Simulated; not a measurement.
Mc, configuration [Rn] 5f14 6d10 7s2 7p3 (a chosen configuration; the ground configuration is not known). Method: scalar-relativistic Kohn-Sham, exchange-only B88, spin-polarised, spherical densities, finite nucleus; open shells are filled with parallel spins first (spin-orbit coupling, left out, can overturn this in heavy ions); Fermi nuclear charge, rms radius 6.1 fm (estimated from 0.836 A^(1/3) + 0.57 fm); computed with a radial shooting solver on a logarithmic mesh with Libxc functionals.

Normalised radial functions P(r) = r R(r), r in bohr:

```
   r/bohr * 6d up, o 7p up (the largest magnitude, 0.935, reaches the edge; | marks zero, & curves that meet)
0.0005125                             &
0.0007058                             &
0.0009797                             &
 0.001349                             &
 0.001858                             &
 0.002559                             &
 0.003524                             &
 0.004892                             *o
 0.006736                             *o
 0.009277                             *o
  0.01278                             |*o
  0.01774                             |*o
  0.02442                             | &
  0.03363                             |o  *
  0.04632                             o     *
  0.06379                           o |      *
  0.08855                          o  |    *
   0.1219                           * o
   0.1679                    *        |  o
   0.2313                     *       |  o
    0.321                          o  |    *
   0.4421                        o    |             *
   0.6088                             | o   *
   0.8384              *              |       o
    1.155  *                          |   o
    1.603     *               o       |
    2.207             o *             |
     3.04            o           *    |
    4.186                o           *|
    5.811                       o     *
    8.003                           o *
    11.02                             &
```

6d up: eigenvalue -20.660 eV, 3 radial nodes at r = 0.114, 0.289, 0.669 bohr, <r> = 1.48 bohr, 90 % of the charge inside 2.20 bohr. 7p up: eigenvalue -4.303 eV, 5 radial nodes at r = 0.0436, 0.123, 0.273, 0.569, 1.29 bohr, <r> = 3.32 bohr, 90 % of the charge inside 4.99 bohr.

Cost: the calculation behind this took 0.39 s of wall time on one thread (processor not recorded).
